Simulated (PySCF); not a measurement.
## Calibrating a computed vertical ionisation energy

Computed at ωB97X-D3(BJ)/ma-def2-TZVP // PBE0-D3(BJ)/def2-SVP with PySCF (density fitting, grid level 2). The prefix ma- adds one diffuse s and one diffuse p function on all atoms but H.

| molecule | computed / eV | measured / eV |
| --- | --- | --- |
| `Fc1ccccc1F` (C6H4F2) | 9.36 | 9.45 |
| `FCc1ccccc1` (C7H7F) | 9.43 | 9.55 |
| 2-chloroethyl methyl ether, `COCCCl` (C3H7ClO) | 10.19 | ? |
| methylene chloride, `ClCCl` (CH2Cl2) | 11.51 | 11.40 |
| `CC(F)F` (C2H4F2) | 12.50 | 12.80 |
| methyl fluoride, `CF` (CH3F) | 13.12 | 13.04 |

Q: Fit a straight line to the complete rows and predict the measured value of 2-chloroethyl methyl ether, `COCCCl` (C3H7ClO).

A: measured = 0.223 + 0.9858·computed (5 points, rms 0.15 eV, correlation 0.995). At 10.19 this gives 10.27 eV; the measured value is 10.05 eV, so the fit is off by 0.22.

Measured values: NIST Chemistry WebBook, evaluated or the median of agreeing entries.

(2-chloroethyl methyl ether) Structures, frequencies and single points took 6.1 min of wall time on 1 thread of AMD EPYC 9R45 96-Core (shared host), launched as `OMP_NUM_THREADS=1 python redox_run.py task.json out`.
